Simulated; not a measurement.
Values are calculated unless marked as measured or tabulated.
All-electron atom: O VI in [He] 2s1. Code: a radial shooting solver on a logarithmic mesh with Libxc functionals. Model: scalar-relativistic Kohn-Sham, MS2 meta-GGA, spin-polarised, spherical densities, finite nucleus; open shells are filled with parallel spins first; meta-GGA in the generalised Kohn-Sham scheme; Fermi nuclear charge, rms radius 2.6991 fm.

Normalised radial functions P(r) = r R(r), r in bohr:

r	1s up	1s down	2s up
0.01125	0.4484	0.4477	0.1340
0.01249	0.4925	0.4918	0.1472
0.01374	0.5367	0.5359	0.1603
0.01513	0.5841	0.5833	0.1744
0.01665	0.6351	0.6342	0.1896
0.01848	0.6944	0.6934	0.2072
0.02034	0.7530	0.7519	0.2246
0.02239	0.8153	0.8141	0.2430
0.02465	0.8813	0.8800	0.2624
0.02735	0.9569	0.9555	0.2847
0.0301	1.0303	1.0288	0.3061
0.03314	1.1068	1.1052	0.3284
0.03648	1.1863	1.1845	0.3513
0.04047	1.2749	1.2731	0.3767
0.04455	1.3584	1.3565	0.4003
0.04904	1.4428	1.4408	0.4237
0.05398	1.5270	1.5249	0.4466
0.05942	1.6099	1.6077	0.4683
0.06593	1.6966	1.6943	0.4901
0.07258	1.7720	1.7698	0.5076
0.07989	1.8413	1.8390	0.5220
0.08794	1.9024	1.9003	0.5323
0.09758	1.9572	1.9551	0.5377
0.1074	1.9950	1.9930	0.5362
0.1182	2.0183	2.0164	0.5274
0.1301	2.0251	2.0235	0.5099
0.1444	2.0119	2.0106	0.4799
0.159	1.9792	1.9783	0.4408
0.175	1.9260	1.9254	0.3898
0.1926	1.8519	1.8517	0.3261
0.2137	1.7487	1.7490	0.2423
0.2352	1.6338	1.6345	0.1514
0.259	1.5022	1.5035	0.0483
0.285	1.3573	1.3591	-0.0669
0.3163	1.1901	1.1922	-0.2039
0.3482	1.0313	1.0336	-0.3378
0.3832	0.8733	0.8755	-0.4753
0.4218	0.7209	0.7230	-0.6122
0.4643	0.5787	0.5807	-0.7437
0.5152	0.4407	0.4425	-0.8740
0.5672	0.3311	0.3325	-0.9771
0.6243	0.2401	0.2407	-1.0574
0.6872	0.1704	0.1673	-1.1088
0.7625	0.1112	0.1072	-1.1283
0.8394	0.0708	0.0675	-1.1105
0.9239	0.0426	0.0402	-1.0588
1.017	0.0241	0.0226	-0.9765
1.128	0.0120	0.0112	-0.8598
1.242	0.0059	0.0054	-0.7354
1.367	0.0027	0.0024	-0.6045
1.505	0.0011	0.0010	-0.4760
1.67	0.0004	0.0003	-0.3487
1.838	0.0001	0.0001	-0.2482
2.024	0.0000	0.0000	-0.1671
2.228	0.0000	0.0000	-0.1059
2.472	0.0000	0.0000	-0.0600
2.721	0.0000	0.0000	-0.0329
2.995	0.0000	0.0000	-0.0167

1s up: eigenvalue -659.57 eV, 0 radial nodes, <r> = 0.197 bohr, 90 % of the charge inside 0.353 bohr. 1s down: eigenvalue -657.99 eV, 0 radial nodes, <r> = 0.198 bohr, 90 % of the charge inside 0.353 bohr. 2s up: eigenvalue -129.05 eV, 1 radial node at r = 0.270 bohr, <r> = 0.890 bohr, 90 % of the charge inside 1.36 bohr.

The calculation behind this needed 0.12 s of wall time on one thread (processor not recorded).
